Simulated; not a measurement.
Born–Oppenheimer molecular dynamics of BCl₂H₆NSi (11 atoms, charge 0, multiplicity 1). It starts at the highest image of a converged band. Of that band: A structure lower than the first end lies on the path between it and the top, so the climb from that side starts below the end, which may itself be a saddle point or a shallow side well. Neighbouring images differ by up to 1.9 eV, so the band resolves the path poorly. A vibrational analysis at the climbing image gives one clearly imaginary mode, 1493i cm⁻¹: a first-order saddle point.

Method: RKS B3LYP-D4/6-31G*.

| Property | Result |
| --- | --- |
| ensemble | NVE (velocity Verlet) |
| time step | 0.5 fs |
| steps asked | 200 |
| starting velocities drawn for | 300 K |
| seed | 11729 |

First frame:

```xyz
11
Properties=species:S:1:pos:R:3
B -0.052 -0.317 0.194
H -0.985 0.282 1.010
Cl 1.437 0.702 0.397
Cl -0.836 -0.370 -1.440
N 0.014 -1.696 0.905
H -0.540 -2.404 0.427
Si 1.348 -2.301 1.909
H 0.906 -3.639 2.378
H 2.619 -2.434 1.159
H 1.527 -1.390 3.063
H -0.814 -0.648 1.334
```

Question: What does the run give?

Answer: All steps were run.

```json
{
  "steps done": "200",
  "time covered": "100 fs",
  "mean temperature over the second half": "936 K",
  "spread of the potential energy over the second half": "30.1 meV per atom",
  "mean potential energy of the second half above the start": "-67.3 meV per atom"
}
```

The conserved energy stayed within 1.1 meV per atom of its start (net change -0.22 meV per atom), so the integration is sound. The kinetic energy rose, since the run started high on the potential surface and went downhill. A run of 0.1 ps of so small a system gives no equilibrium averages. The orbitals stay closed-shell, which can raise the energy where a bond breaks towards radicals; this wasn't checked here.

Question: What happens to the structure?

Answer: Between its relaxed ends the band would form H2–H11 and break B1–H2, N5–H11. These pairs go: H2–H11 1.00 → 2.37 Å, B1–H2 1.38 → 1.14 Å, N5–H11 1.40 → 1.09 Å. In the last frame they stand as before the step (other bonds may differ from the relaxed reactants and products). Also parted: B1–H11 1.41 → 2.19 Å. It ends as one piece, BCl2H6NSi. Pairs count as bonded within 1.25 times the sum of covalent radii (0.12 Å more for H–H). Another seed would give other details.

Question: How do temperature and energy run in time?

Answer: 
```csv
time (fs),T (K),potential energy less start (eV),conserved less start (meV/atom)
0,300,0.000,0.00
5,490,-0.219,0.15
10,1269,-1.134,-0.59
15,842,-0.629,0.15
20,881,-0.667,0.81
25,840,-0.626,0.21
30,784,-0.559,0.35
35,220,0.097,0.28
40,556,-0.292,0.53
45,809,-0.590,0.18
50,1052,-0.876,-0.10
55,990,-0.800,0.17
60,1284,-1.151,-0.66
65,463,-0.188,0.14
70,776,-0.559,-0.48
75,1157,-0.998,-0.05
80,1265,-1.127,-0.48
85,1207,-1.059,-0.36
90,1136,-0.976,-0.32
95,780,-0.561,-0.29
100,704,-0.473,-0.22
```

Time of the run: 6.2 min on 2 threads of Intel(R) Xeon(R) 6975P-C (Granite Rapids), with other jobs on the host, peak memory 0.26 GiB.
